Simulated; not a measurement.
The numbers below are computed, except where a source is named.
The nuclear charge of the radium ion Ra+ is varied continuously with 87 electrons held in [Rn] 7s1. Code: a radial shooting solver on a logarithmic mesh with Libxc functionals. Model: Dirac Kohn-Sham, PBEsol, spin-unpolarised, spherical densities, finite nucleus; Fermi nuclear charge, rms radius 5.7211 fm. By the Hellmann-Feynman theorem dE/dZ = E(electron-nucleus)/Z, the electronic potential at the nucleus (averaged over a nucleus of fixed radius).

Z     E (hartree)  E(electron-nucleus)/Z (hartree)   HOMO  e(HOMO) (eV)  <r> HOMO (bohr)
87.6  -24742.4850                         -721.455  7s1/2        -5.292            4.642
87.8  -24887.0537                         -724.232  7s1/2        -6.467            4.451
88    -25032.1784                         -727.016  7s1/2        -7.700            4.287
88.2  -25177.8605                         -729.806  7s1/2        -8.988            4.141
88.4  -25324.1012                         -732.603  7s1/2       -10.328            4.012
88.6  -25470.9019                         -735.406  7s1/2       -11.719            3.896
88.8  -25618.2642                         -738.217  7s1/2       -13.157            3.790
89    -25766.1893                         -741.035  7s1/2       -14.642            3.693

The central difference of E at Z = 88 is -727.017 hartree, to compare with the third column; the second derivative is -13.9 hartree.

Time and hardware: 8 timed runs behind this needed 0.14 to 0.15 s of wall time each (median 0.15 s), on one thread (processor not recorded).
